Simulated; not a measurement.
Born–Oppenheimer molecular dynamics of AlClH6SSi2 (11 atoms, charge 0, multiplicity 1). It starts from a relaxed structure.

These are results of RKS B3LYP/STO-3G, not measurements.

```
ensemble                      : NVE (velocity Verlet)
time step                     : 2.5 fs
steps asked                   : 40
starting velocities drawn for : 300 K
seed                          : 332603
```

Frames 2.5 fs apart, positions in Å.

Velocities at 0 fs (Å/ps):

```
Al -3.72 0.58 0.20
Si 4.72 0.90 1.43
S -0.32 -2.58 1.07
Si -2.14 0.16 2.80
Cl 0.78 2.18 -3.17
H -2.25 10.63 -21.62
H 14.88 -32.34 12.87
H -4.92 -5.59 -4.73
H 8.94 -2.66 -31.48
H 14.14 -20.25 8.20
H -20.48 10.34 -8.97
```

```xyz
11
Properties=species:S:1:pos:R:3 time_fs=0 energy_less_start_eV=0.000 T=300
Al -1.509 0.968 0.392
Si -0.120 -0.909 0.553
S 1.227 -1.286 2.173
Si 0.992 -0.297 -1.374
Cl -0.302 1.490 -1.633
H -1.160 2.122 1.282
H -2.902 0.731 -0.108
H -0.631 -2.229 0.232
H 1.332 0.019 2.543
H 2.316 0.299 -1.387
H 0.822 -0.966 -2.652
11
Properties=species:S:1:pos:R:3 time_fs=2.5 energy_less_start_eV=0.065 T=260
Al -1.518 0.970 0.392
Si -0.108 -0.907 0.557
S 1.226 -1.292 2.176
Si 0.986 -0.296 -1.367
Cl -0.300 1.496 -1.641
H -1.166 2.149 1.228
H -2.865 0.650 -0.076
H -0.643 -2.243 0.220
H 1.354 0.012 2.464
H 2.352 0.249 -1.367
H 0.770 -0.940 -2.675
11
Properties=species:S:1:pos:R:3 time_fs=5 energy_less_start_eV=0.092 T=226
Al -1.525 0.971 0.393
Si -0.098 -0.906 0.560
S 1.225 -1.300 2.178
Si 0.982 -0.296 -1.361
Cl -0.298 1.501 -1.649
H -1.172 2.187 1.185
H -2.879 0.566 -0.062
H -0.642 -2.224 0.218
H 1.385 0.037 2.401
H 2.361 0.196 -1.351
H 0.729 -0.905 -2.670
11
Properties=species:S:1:pos:R:3 time_fs=7.5 energy_less_start_eV=0.176 T=161
Al -1.531 0.971 0.394
Si -0.089 -0.905 0.563
S 1.224 -1.306 2.181
Si 0.977 -0.296 -1.357
Cl -0.296 1.506 -1.656
H -1.185 2.228 1.150
H -2.916 0.491 -0.056
H -0.634 -2.185 0.222
H 1.426 0.050 2.352
H 2.352 0.148 -1.343
H 0.701 -0.873 -2.645
11
Properties=species:S:1:pos:R:3 time_fs=10 energy_less_start_eV=0.226 T=120
Al -1.536 0.969 0.394
Si -0.081 -0.903 0.565
S 1.224 -1.311 2.183
Si 0.973 -0.296 -1.352
Cl -0.293 1.511 -1.663
H -1.211 2.257 1.117
H -2.921 0.450 -0.041
H -0.638 -2.173 0.222
H 1.474 0.021 2.317
H 2.349 0.121 -1.344
H 0.682 -0.863 -2.635
11
Properties=species:S:1:pos:R:3 time_fs=12.5 energy_less_start_eV=0.211 T=126
Al -1.542 0.967 0.393
Si -0.075 -0.899 0.568
S 1.225 -1.316 2.186
Si 0.967 -0.296 -1.348
Cl -0.291 1.516 -1.669
H -1.251 2.267 1.084
H -2.887 0.447 -0.016
H -0.656 -2.193 0.217
H 1.533 -0.016 2.301
H 2.364 0.117 -1.355
H 0.672 -0.881 -2.648
11
Properties=species:S:1:pos:R:3 time_fs=15 energy_less_start_eV=0.226 T=121
Al -1.547 0.963 0.392
Si -0.071 -0.895 0.570
S 1.226 -1.322 2.189
Si 0.962 -0.295 -1.345
Cl -0.288 1.521 -1.675
H -1.299 2.269 1.060
H -2.862 0.464 0.001
H -0.667 -2.201 0.221
H 1.610 -0.020 2.305
H 2.369 0.131 -1.375
H 0.674 -0.914 -2.650
11
Properties=species:S:1:pos:R:3 time_fs=17.5 energy_less_start_eV=0.175 T=156
Al -1.549 0.958 0.392
Si -0.071 -0.890 0.572
S 1.228 -1.327 2.193
Si 0.959 -0.295 -1.345
Cl -0.286 1.525 -1.680
H -1.347 2.277 1.056
H -2.894 0.478 -0.005
H -0.661 -2.178 0.237
H 1.690 -0.029 2.319
H 2.346 0.155 -1.399
H 0.692 -0.947 -2.622
11
Properties=species:S:1:pos:R:3 time_fs=20 energy_less_start_eV=0.168 T=165
Al -1.550 0.953 0.391
Si -0.072 -0.885 0.575
S 1.230 -1.331 2.197
Si 0.955 -0.295 -1.347
Cl -0.283 1.528 -1.684
H -1.389 2.288 1.069
H -2.951 0.495 -0.029
H -0.651 -2.150 0.260
H 1.753 -0.076 2.334
H 2.310 0.188 -1.424
H 0.714 -0.986 -2.582
11
Properties=species:S:1:pos:R:3 time_fs=22.5 energy_less_start_eV=0.177 T=161
Al -1.551 0.947 0.389
Si -0.075 -0.877 0.578
S 1.234 -1.336 2.201
Si 0.952 -0.294 -1.350
Cl -0.280 1.531 -1.687
H -1.422 2.283 1.090
H -2.971 0.527 -0.052
H -0.653 -2.158 0.278
H 1.805 -0.131 2.345
H 2.288 0.236 -1.447
H 0.732 -1.042 -2.561
11
Properties=species:S:1:pos:R:3 time_fs=25 energy_less_start_eV=0.163 T=165
Al -1.555 0.942 0.387
Si -0.079 -0.868 0.582
S 1.237 -1.342 2.205
Si 0.950 -0.292 -1.353
Cl -0.278 1.533 -1.690
H -1.442 2.254 1.112
H -2.938 0.572 -0.071
H -0.663 -2.186 0.293
H 1.861 -0.145 2.352
H 2.283 0.293 -1.466
H 0.744 -1.104 -2.557
11
Properties=species:S:1:pos:R:3 time_fs=27.5 energy_less_start_eV=0.207 T=138
Al -1.559 0.937 0.384
Si -0.083 -0.859 0.587
S 1.241 -1.348 2.210
Si 0.948 -0.290 -1.359
Cl -0.275 1.534 -1.693
H -1.444 2.214 1.141
H -2.898 0.610 -0.101
H -0.660 -2.189 0.312
H 1.906 -0.145 2.349
H 2.269 0.339 -1.480
H 0.755 -1.147 -2.541
```

Of the whole run (100 fs, mean temperature of the second half 147 K): The conserved energy stayed within 1.8 meV per atom of its start (net change 0.94 meV per atom), so the integration is sound. Over the second half the temperature averaged 0.49 of the 300 K drawn at the start: a run that starts near a minimum puts about half its kinetic energy into the potential. A step of 2.5 fs is long for free X–H stretches (periods near 10 fs) and can bias their spread and the temperature. A run of 0.1 ps of so small a system gives no equilibrium averages. Limits of this set-up: minimal basis.

The run took 99 s on 1 thread of Arm Neoverse V1, with other jobs on the host, peak memory 0.11 GiB.
